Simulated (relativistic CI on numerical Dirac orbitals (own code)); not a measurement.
## Inner-shell lines of Dy LIV

Calculated at this level of theory: Dirac-Coulomb-Breit CI, orbitals from a KLI potential per configuration, model QED (radiative potential, 1s self-energy scaled to tabulated hydrogen-like ionisation energies), valence Slater integrals scaled by 0.85 (own radial code, finite nucleus).

Configurations in the expansion (outside the closed core 1s2 2p6): 2s2.3s2.3p, 2s.3s2.3p2, 2s.3s2.3p.4p, 2s.3s.3p3, 2s.3s.3p2.4p, 2s2.3s.3p2. Levels of other configurations are missing.

The table holds the strongest lines. The upper levels have an inner-shell vacancy. Auger decay, open to those above the ionisation limit, is not computed, and radiative decays to configurations outside the model are missing too. Absolute energies can be off by a few tenths of a per cent, and at this charge the scaling can make term splittings too narrow, so close lines can change order. LS names give the leading component, which can be well under half, for lower levels too. Brackets number the levels in order of energy.

| λ (Å) | Upper | Lower | A (s⁻¹) | gA (s⁻¹) |
| --- | --- | --- | --- | --- |
| 1.59748 | 2s.3s.3p3 4P°_5/2 [16] | 2s2.3s.3p2 2D_5/2 [5] | 1.26e+14 | 7.57e+14 |
| 1.59512 | 2s.3s.3p3 4D°_7/2 [25] | 2s2.3s.3p2 4P_5/2 [8] | 1.97e+14 | 1.58e+15 |
| 1.59511 | 2s.3s2.3p2 2P_1/2 [13] | 2s2.3s2.3p 2P°_3/2 [3] | 2.16e+14 | 4.33e+14 |
| 1.59455 | 2s.3s2.3p2 2D_5/2 [14] | 2s2.3s2.3p 2P°_3/2 [3] | 2.09e+14 | 1.25e+15 |
| 1.59441 | 2s.3s2.3p2 4P_1/2 [11] | 2s2.3s2.3p 2P°_1/2 [1] | 3.20e+14 | 6.41e+14 |
| 1.59431 | 2s.3s.3p3 2P°_3/2 [17] | 2s2.3s.3p2 2D_5/2 [5] | 2.17e+14 | 8.68e+14 |
| 1.59422 | 2s.3s.3p3 4P°_5/2 [16] | 2s2.3s.3p2 4P_3/2 [4] | 1.57e+14 | 9.43e+14 |
| 1.59373 | 2s.3s2.3p2 2D_3/2 [15] | 2s2.3s2.3p 2P°_3/2 [3] | 1.24e+14 | 4.94e+14 |
| 1.59355 | 2s.3s.3p3 2D°_5/2 [32] | 2s2.3s.3p2 2P_3/2 [10] | 1.83e+14 | 1.10e+15 |
| 1.59335 | 2s.3s.3p3 2P°_3/2 [19] | 2s2.3s.3p2 2P_1/2 [6] | 1.15e+14 | 4.60e+14 |
| 1.55455 | 2s.3s.3p3 6S°_5/2 [23] | 2s2.3s.3p2 4P_3/2 [4] | 9.87e+13 | 5.92e+14 |
| 1.5542 | 2s.3s.3p3 4D°_7/2 [25] | 2s2.3s.3p2 2D_5/2 [5] | 1.03e+14 | 8.23e+14 |
| 1.55335 | 2s.3s.3p3 2P°_3/2 [17] | 2s2.3s.3p2 4P_1/2 [2] | 3.26e+14 | 1.30e+15 |
| 1.55258 | 2s.3s2.3p2 2P_1/2 [13] | 2s2.3s2.3p 2P°_1/2 [1] | 3.42e+14 | 6.83e+14 |
| 1.55255 | 2s.3s.3p3 2S°_1/2 [29] | 2s2.3s.3p2 2P_1/2 [6] | 2.68e+14 | 5.37e+14 |
| 1.55225 | 2s.3s2.3p2 4P_5/2 [20] | 2s2.3s2.3p 2P°_3/2 [3] | 9.07e+13 | 5.44e+14 |
| 1.55198 | 2s.3s.3p3 2D°_3/2 [30] | 2s2.3s.3p2 2D_3/2 [7] | 3.12e+14 | 1.25e+15 |
| 1.55148 | 2s.3s.3p3 2P°_1/2 [36] | 2s2.3s.3p2 2P_3/2 [10] | 4.64e+14 | 9.27e+14 |
| 1.55142 | 2s.3s.3p3 4S°_3/2 [24] | 2s2.3s.3p2 4P_3/2 [4] | 4.01e+14 | 1.61e+15 |
| 1.55129 | 2s.3s.3p3 2D°_5/2 [26] | 2s2.3s.3p2 2D_5/2 [5] | 3.97e+14 | 2.38e+15 |
| 1.55127 | 2s.3s2.3p2 2D_3/2 [15] | 2s2.3s2.3p 2P°_1/2 [1] | 3.24e+14 | 1.30e+15 |
| 1.55115 | 2s.3s2.3p2 2P_3/2 [21] | 2s2.3s2.3p 2P°_3/2 [3] | 4.93e+14 | 1.97e+15 |
| 1.55083 | 2s.3s.3p3 4P°_5/2 [34] | 2s2.3s.3p2 4P_5/2 [8] | 2.57e+14 | 1.54e+15 |
| 1.54989 | 2s.3s.3p3 2P°_1/2 [18] | 2s2.3s.3p2 4P_1/2 [2] | 3.05e+14 | 6.09e+14 |
| 1.54865 | 2s.3s.3p3 4P°_3/2 [28] | 2s2.3s.3p2 2D_5/2 [5] | 1.64e+14 | 6.56e+14 |
| 1.54859 | 2s.3s2.3p2 2S_1/2 [22] | 2s2.3s2.3p 2P°_3/2 [3] | 2.53e+14 | 5.06e+14 |
| 1.54814 | 2s.3s.3p3 2P°_3/2 [35] | 2s2.3s.3p2 4P_5/2 [8] | 3.51e+14 | 1.40e+15 |
| 1.54786 | 2s.3s.3p3 4P°_1/2 [27] | 2s2.3s.3p2 4P_3/2 [4] | 2.29e+14 | 4.57e+14 |
| 1.22712 | 2s.3s.3p2.4p 4D°_7/2 [66] | 2s2.3s.3p2 2D_5/2 [5] | 7.59e+13 | 6.07e+14 |
| 1.22431 | 2s.3s2.3p.4p 2D_5/2 [52] | 2s2.3s2.3p 2P°_3/2 [3] | 8.26e+13 | 4.96e+14 |
| 1.21604 | 2s.3s.3p2.4p 4D°_5/2 [80] | 2s2.3s.3p2 4P_3/2 [4] | 8.54e+13 | 5.12e+14 |
| 1.21601 | 2s.3s.3p2.4p 4D°_7/2 [86] | 2s2.3s.3p2 2D_5/2 [5] | 8.24e+13 | 6.60e+14 |
| 1.21571 | 2s.3s.3p2.4p 2P°_3/2 [88] | 2s2.3s.3p2 2D_5/2 [5] | 1.04e+14 | 4.15e+14 |
| 1.21435 | 2s.3s2.3p.4p 2D_3/2 [44] | 2s2.3s2.3p 2P°_1/2 [1] | 1.40e+14 | 5.60e+14 |
| 1.2141 | 2s.3s2.3p.4p 2D_5/2 [59] | 2s2.3s2.3p 2P°_3/2 [3] | 1.41e+14 | 8.48e+14 |

Run time: the calculation behind this took 0.34 s of wall time on one thread (processor not recorded).
